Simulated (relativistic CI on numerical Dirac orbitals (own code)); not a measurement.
Computed by Dirac-Coulomb-Breit CI, separate exchange-only KLI orbitals for each configuration, model QED, unscaled Slater integrals (own radial code, finite nucleus).

The strongest absorption lines from the ground level of an ion, among the configurations computed and to levels below about 316 eV (vacuum wavelength in nm, gf): 6.2369 (1.2), 6.2778 (1.1), 8.8223 (3.7), 8.8243 (6.2), 8.8294 (8.7), 11.833 (2.3), 12.002 (0.62), 12.076 (4.4).

(1) Which ion is it?
A. Ac23+
B. Fr21+
C. Fr19+
D. Fr23+

## Answers

(1) B. Fr21+ has 66 electrons and the ground level 4f¹⁴5s²5p⁴ ³P2; the strongest line goes to 4f¹⁴5s²5p³5d ³D°3. The pattern of lines fixes the number of electrons, and along that sequence the line energies rise steadily with the charge (about as its square where n changes within one kind of shell, about linearly where n is kept but much faster in heavy ions where fine structure, which grows about as Z⁴, sets the gap, and irregularly where shells cross), which fixes Z. Configurations outside the model, such as inner-shell arrays, can give stronger lines. At this charge energies of transitions that change n are usually good to better than 1 %, and those within a shell (Δn = 0) to a few per cent.

LS names give the leading component of a level, which can be under half, so a name can repeat, a term be missing and a line seem to break the LS rules.

The run behind this needed 1.5 s of wall time on one thread of Intel Xeon Platinum 8259CL (Skylake/Cascade Lake). The host was shared, so the time is rough.
